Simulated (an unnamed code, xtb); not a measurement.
PBE against B3LYP (VWN5) for C3H11Si3, multiplicity 2. Each level is taken at its own relaxed geometries (xtb for GFN2-xTB; the unnamed code for the rest; where no basis is named, def2-SVP; DFT functionals carry a dispersion term only where D3 is named).

The structure compared is the lowest at B3LYP (VWN5) among those that both levels reach and that pass the checks made (modes over 15 cm⁻¹, clear bonding, no singlet with degenerate open orbitals and, where defined, T1 under 0.022 for singlets or 0.03 for open shells and <S²> within 0.1 of the pure value). Its geometry at B3LYP (VWN5):

```xyz
17

C      0.1963     0.5521    -1.8390
Si     1.7207    -0.2644    -1.0498
C      1.1841    -1.4953     0.2956
Si     0.0439    -0.7336     1.6117
C     -1.4262     0.1137     0.7690
Si    -0.9690     1.3658    -0.5773
H     -0.3738    -0.2126    -2.3977
H      0.5213     1.3057    -2.5774
H      2.5974     0.7931    -0.4412
H      0.6526    -2.3400    -0.1795
H      2.0775    -1.9199     0.7858
H      0.8133     0.2718     2.4068
H     -0.4414    -1.7899     2.5566
H     -2.0647    -0.6672     0.3155
H     -2.0452     0.6139     1.5352
H     -0.2806     2.5392     0.0427
H     -2.2061     1.8677    -1.2570
```
Charge 0, spin multiplicity 2.

| quantity | GFN2-xTB | PBE | B3LYP (VWN5) | PBE − B3LYP (VWN5) |
|---|---|---|---|---|
| C1C[SiH][SiH2][SiH2]C1 (C1) above C1[SiH]C[SiH2]C[SiH2]1 (Cs) (kcal/mol) | - | 15.0 | 18.6 | -3.6 |
| mean C–H bond (Å) | 1.090 | 1.112 | 1.105 | +0.007 |
| mean C–Si bond (Å) | 1.902 | 1.901 | 1.899 | +0.003 |
| mean Si–H bond (Å) | 1.471 | 1.511 | 1.498 | +0.013 |
| highest mode (cm⁻¹) | 2992 | 3052 | 3092 | -40 |
| harmonic zero-point energy (kcal/mol) | 76.05 | 75.39 | 77.48 | -2.09 |

A dash: that level gave no like point that passes the checks.

Energy differences are electronic, without zero-point terms. The ab initio and DFT runs are unrestricted. B3LYP (VWN5) started from a stationary point reached with GFN2-xTB; PBE started from a stationary point reached with GFN2-xTB. Only some starts were tried; other isomers or loose complexes may lie lower. Modes are matched by rank, not by symmetry. 

B3LYP (VWN5) is itself an approximate functional, so these are differences between two approximations. Differences are taken before rounding.
Like structures have the same bonds, angles within 12° and torsions within 30°; open shells and d-metal species must also agree within 0.045 Å and 12 % in the top mode, and such a diatomic may not be both longer by over 0.015 Å and stiffer by over 3 % at one level, to screen out the grossest mismatches of electronic state.
GFN2-xTB: This xTB method has no spin polarisation; the multiplicity only sets the occupations.
Bonds are judged by distance (1.2 times the sum of covalent radii, 1.32 for bridging hydrogen, 1.5 where pieces are held stiffly; atoms across a flat four-ring of two O, N, S or halogen bridges, and doubly bridged s-block atoms, are not joined).
